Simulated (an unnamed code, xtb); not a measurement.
One start relaxed at several levels (xtb for GFN2-xTB, else the unnamed code in def2-TZVP; the unnamed code runs unrestricted): [boron monoxide dimer]+ (intended: bonds O1–B2, B2–B3, B3–O4), all coordinates scaled by 0.88.

```xyz
4

O      0.0418    -1.4463     0.9981
B      0.0175    -0.5856     0.4050
B     -0.0174     0.5856    -0.4048
O     -0.0418     1.4463    -0.9982
```
Charge +1, spin multiplicity 2.

Bonds are judged by distance (1.2 times the sum of covalent radii, 1.32 for bridging hydrogen, 1.5 where pieces are held stiffly; atoms across a flat four-ring of two O, N, S or halogen bridges, and doubly bridged s-block atoms, are not joined).

The multiplicity alone is fixed; the levels may sit in different spatial states.

```csv
level,first stationary point,lowering from it (kcal/mol),final structure,point group,B–B bonds (Å),B–O bonds (Å),lowest mode (cm⁻¹),"rough cost (core-s, shared machine)"
GFN2-xTB,minimum,0.0,same bonds,D∞h,1.676,1.164,163,-
PBE,minimum,0.0,same bonds,D∞h,1.644,1.247,165,300
r2SCAN0,minimum,0.0,same bonds,D∞h,(withheld),(withheld),163,900
```

**Question.** Estimate the withheld r2SCAN0 entries.

**Answer.** 
- r2SCAN0, B–B bonds (Å): 1.626
- r2SCAN0, B–O bonds (Å): 1.233

GFN2-xTB: This xTB method has no spin polarisation; the multiplicity only sets the occupations.
PBE: At the end point <S²> = 0.77.
PBE, r2SCAN0: This linear structure has bending modes that are not degenerate, as happens for one component of a Π or Δ state; one real determinant describes such a state only in part.
PBE, r2SCAN0: The multiplicity was held at 2; other spin states were not compared, and one may lie lower.
r2SCAN0: <S²> is 0.86 against 0.75 for a pure state.
